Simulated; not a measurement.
The numbers below are computed, except where a source is named.
Species: Hs I. Configuration: [Rn] 5f14 6d5 7s2 7d1 (not the ground configuration).

Level of theory: scalar-relativistic Kohn-Sham, OLYP, spin-polarised, spherical densities, point nucleus; open shells are filled with parallel spins first (spin-orbit coupling, left out, can overturn this in heavy ions) (a radial shooting solver on a logarithmic mesh with Libxc functionals).

Energy parts (Ry):
total: -85275.0244
kinetic: 110972.3134
electron-nucleus: -225604.6682
Hartree: 30658.8593
exchange-correlation: -1301.5289

Orbitals (lengths in bohr, moments of r in powers of bohr):
orbital,occ.,eigenvalue (Ry),<r^2>,<r>,<r^4>
1s down,1,-12873.07,0.0001580,0.01044,7.698e-08
1s up,1,-12873.07,0.0001580,0.01044,7.698e-08
2s up,1,-2575.851,0.002312,0.04387,9.620e-06
2s down,1,-2575.840,0.002312,0.04387,9.620e-06
2p up,3,-1972.771,0.002341,0.04359,0.00001108
2p down,3,-1972.761,0.002341,0.04359,0.00001108
3s up,1,-683.1009,0.01500,0.1142,0.0003416
3s down,1,-683.0966,0.01500,0.1142,0.0003416
3p up,3,-521.5795,0.01764,0.1231,0.0004872
3p down,3,-521.5751,0.01764,0.1231,0.0004872
3d up,5,-418.3163,0.01497,0.1133,0.0003886
3d down,5,-418.3086,0.01497,0.1133,0.0003886
4s up,1,-191.0484,0.06726,0.2441,0.006443
4s down,1,-191.0399,0.06726,0.2441,0.006443
4p up,3,-138.8107,0.08395,0.2719,0.01018
4p down,3,-138.8027,0.08395,0.2719,0.01018
4d up,5,-99.46845,0.09048,0.2807,0.01239
4d down,5,-99.45887,0.09047,0.2807,0.01238
4f up,7,-61.79903,0.08274,0.2677,0.01159
4f down,7,-61.78992,0.08273,0.2677,0.01159
5s up,1,-47.78594,0.2637,0.4856,0.09651
5s down,1,-47.76550,0.2637,0.4856,0.09655
5p up,3,-30.62977,0.3517,0.5598,0.1745
5p down,3,-30.61322,0.3517,0.5599,0.1745
5d up,5,-16.57728,0.4592,0.6365,0.3115
5d down,5,-16.56252,0.4587,0.6362,0.3103
6s up,1,-8.31910,1.166,1.023,1.924
6s down,1,-8.23741,1.148,1.015,1.860
6p up,3,-4.03594,1.876,1.294,5.175
6p down,3,-3.85716,1.830,1.277,4.937
5f up,7,-3.69630,0.7572,0.8022,1.021
5f down,7,-3.65783,0.7425,0.7957,0.9663
7s up,1,-0.99435,7.195,2.532,77.48
6d up,5,-0.89900,4.263,1.922,30.92
7s down,1,-0.80258,8.355,2.716,109.4
7d up,1,-0.04985,123.2,10.45,24160

The highest occupied level is 7d up at -0.678 eV. Summed over all electrons, <r^2> = 194.2 bohr^2, which gives a Langevin (diamagnetic) susceptibility term of -154 x 10^-6 cm^3/mol.

Empty levels of this run are not shown, since the potential may be unsettled where no density lies.

Timing: the calculation behind this took 0.57 s (wall time) on one thread (processor not recorded).
